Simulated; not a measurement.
The numbers below are computed, except where a source is named.
Kinetic energies: the exact non-interacting value of the Kohn-Sham orbitals and orbital-free approximations, in hartree. Species: Rb [Kr] 5s1; Mg [Ne] 3s2; Mc [Rn] 5f14 6d10 7s2 7p3; In3+ [Kr] 4d10; Re2+ [Xe] 4f14 5d5. Code: a radial shooting solver on a logarithmic mesh with Libxc functionals. Model: non-relativistic Kohn-Sham, r2SCAN, spin-polarised, spherical densities, point nucleus; meta-GGA in the generalised Kohn-Sham scheme. Every spin shell is full or empty, so the densities are truly spherical. Functionals are evaluated on that one density, not self-consistently.

functional	Rb	Mg	Mc	In3+	Re2+
exact	2938.53	199.691	43583.2	5738.54	15784.0
Thomas-Fermi	2768.1	183.96	41797	5433.9	15036
von Weizsacker	1350.2	132.40	13655	2402.8	5717.6
TF + vW	4118.3	316.36	55452	7836.7	20753
TF + vW/9	2918.1	198.67	43314	5700.9	15671
TF + vW/5	3038.2	210.44	44528	5914.4	16179
LC94	2940.5	199.93	43601	5743.6	15783
APBEK	2942.7	200.21	43606	5746.7	15788
revAPBEK	2948.9	201.06	43655	5757.1	15810
Perdew 92	2918.4	198.70	43317	5701.4	15672
Thakkar	2924.9	199.71	43204	5707.3	15660
Pearson	2908.4	195.78	43263	5686.4	15645
LKT	3572.8	267.97	49642	6851.1	18358
PG1	3439.5	255.50	48290	6613.4	17791
DePristo-Kress	2937.0	199.54	43496	5734.5	15750
Ernzerhof	2928.0	200.19	43389	5717.2	15705

Cost: 5 timed runs behind this took 0.19 to 0.5 s of wall time each (median 0.32 s), on one thread (processor not recorded).
